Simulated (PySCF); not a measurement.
Stepwise substitution at one centre (Ga OCH3-C2H5). All species are isolated molecules in the gas phase. One relaxed conformer stands for each flexible species; it need not be the lowest. Strings in code marks are SMILES.

Quantity: redistribution energy (mixed species minus the weighted end members), in eV.

Case: 2 of 3 OCH3 replaced by C2H5: `C[CH2][Ga]([CH2]C)[O]C`. The other species in the difference include `C[O][Ga]([O]C)[O]C` (neutral, multiplicity 1). Geometry of `[CH2]([Ga]([CH2]C)[O]C)C` (neutral, multiplicity 1, Å):

```xyz
20

C      3.1297    -0.2897     0.2999
C      1.9453    -1.2505     0.2988
Ga     0.1765    -0.4214     0.0532
C     -0.1887     1.5004    -0.2394
C     -1.6288     1.9818    -0.3726
O     -1.1220    -1.6574     0.1256
C     -2.5030    -1.5583     0.0119
H      3.0541     0.4577     1.1064
H      4.0899    -0.8138     0.4389
H      3.2062     0.2724    -0.6451
H      1.8982    -1.8253     1.2399
H      2.0521    -2.0109    -0.4942
H      0.3213     2.0247     0.5894
H      0.3960     1.7738    -1.1370
H     -1.6825     3.0717    -0.5328
H     -2.2219     1.7606     0.5285
H     -2.1450     1.5067    -1.2212
H     -2.8659    -2.1006    -0.8821
H     -2.8755    -0.5199    -0.0643
H     -2.9986    -2.0181     0.8878
```

Problem. What is the computed redistribution energy (mixed species minus the weighted end members) (PBE-D3(BJ)/def2-TZVP // PBE0-D3(BJ)/def2-SVP (PySCF))?

Solution. -0.158 eV.
